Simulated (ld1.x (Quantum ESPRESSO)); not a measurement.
## In (Z = 49): ultrasoft pseudisation with Wu–Cohen, scalar-relativistic reference atom.

Input for ld1.x (Quantum ESPRESSO) 7.5:

```
&input
   title='In', zed=49., rel=1, dft='WC', iswitch=3,
   config='[Kr] 4d10 5s1 5p2',
   nld=3, rlderiv=2.60, eminld=-3.0, emaxld=5.0, deld=0.02
 /
 &inputp
   pseudotype=3, tm=.true., lloc=-1, rcloc=1.65,
   nlcc=.true., new_core_ps=.true., rcore=1.15,
   which_augfun='PSQ', rmatch_augfun_nc=.true.,
   file_pseudopw='In.UPF', file_wfcaegen='ae.wfc', file_wfcncgen='nc.wfc', file_beta='beta', file_chi='chi', file_wfcusgen='us.wfc'
 /
6
5S  1  0   1.00   0.00  1.55  1.70  0.0
5S  1  0   0.00   1.85  1.55  1.70  0.0
5P  2  1   2.00   0.00  2.25  2.40  0.0
5P  2  1   0.00   0.80  2.25  2.40  0.0
4D  3  2  10.00   0.00  1.40  1.80  0.0
4D  3  2   0.00   1.10  1.40  1.80  0.0
 &test
   configts(1)='4d10 5s1 5p2'
 /
```

Command:

```bash
ld1.x < In.in > In.out
```

Output (shortened: banner, matrices, multipoles, cross overlaps and the repeated all-electron block are left out):

```
[... start of the log left out ...]

       r > 1.16 : true rho core
      Core charge pseudized with two Bessel functions
      Integrated core pseudo-charge :  12.38
      Wfc-us  5S rcutus= 1.704  Estimated cut-off energy=    40.94 Ry
      Wfc-us  5S rcutus= 1.704  Estimated cut-off energy=    16.66 Ry
      Wfc-us  5P rcutus= 2.419  Estimated cut-off energy=    12.48 Ry
      Wfc-us  5P rcutus= 2.419  Estimated cut-off energy=    14.16 Ry
      Wfc-us  4D rcutus= 1.792  Estimated cut-off energy=    37.11 Ry
      Wfc-us  4D rcutus= 1.792  Estimated cut-off energy=    65.52 Ry

     Q pseudized with Bessel functions
     Expected ecutrho=     217.1314 due to l1=  2   l2=  2

       Warning: n=1, l=0 expected 0 nodes, found 1
       Setting wfc to zero for this iteration
       (This warning will only be printed once per wavefunction)

       Zero norm: self consistency problem; state:  2 (l=  0, j=0.0)

     ------------------- End of pseudopotential generation -------------------

     Computing logarithmic derivative in   2.59075

       Warning: n=3, l=2 expected 0 nodes, found 1
       Setting wfc to zero for this iteration
       (This warning will only be printed once per wavefunction)

       Zero norm: self consistency problem; state:  1 (l=  2, j=0.0)

 %%%%%%%%%%%%%%%%%%%%%%%%%%%%%%%%%%%%%%%%%%%%%%%%%%%%%%%%%%%%%%%%%%%%%%%%%%%%%%
     Error in routine chargeps (1):
     negative rho
 %%%%%%%%%%%%%%%%%%%%%%%%%%%%%%%%%%%%%%%%%%%%%%%%%%%%%%%%%%%%%%%%%%%%%%%%%%%%%%

     stopping ...
```

The run stopped because the pseudo-density turned negative during the self-consistent test, most likely because a state had been found with a wrong node count and its wave set to zero before.

The run took about 0.42 s on one core of a shared server CPU.
